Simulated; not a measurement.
System: cyclopentadiene, C5H6, charge 0, multiplicity 1. 
Coordinates optimised at B3LYP-D3(BJ)/def2-TZVP:
```
C
H 1 1.0967
H 1 1.0967 2 105.98
C 1 1.5009 2 111.95 3 122.32
C 4 1.3437 1 109.10 2 120.58
H 4 1.0795 5 126.87 1 180.00
H 5 1.0808 4 126.18 6 0.00
C 5 1.4651 7 124.53 4 180.00
C 8 1.3437 5 109.29 7 -180.00
H 9 1.0795 8 126.87 5 180.00
H 8 1.0808 9 126.18 10 0.00
```
Charge 0, spin multiplicity 1.

Basis-set convergence of Hartree-Fock and CCSD correlation energies (hartree) with the program. Valence correlation only, unless marked. No spin-orbit coupling. No relativistic terms.

The Hartree-Fock reference is unstable (checked in the largest basis), which strains HF and MP2. 

```csv
basis,functions,E(HF),"E(corr, CCSD)"
aug-cc-pVDZ,169,-192.81490,-0.72680
aug-cc-pVTZ,368,(withheld),(withheld)
```

Some entries are withheld; supply them.


- aug-cc-pVTZ, E(HF): -192.85979
- aug-cc-pVTZ, E(corr, CCSD): -0.84585
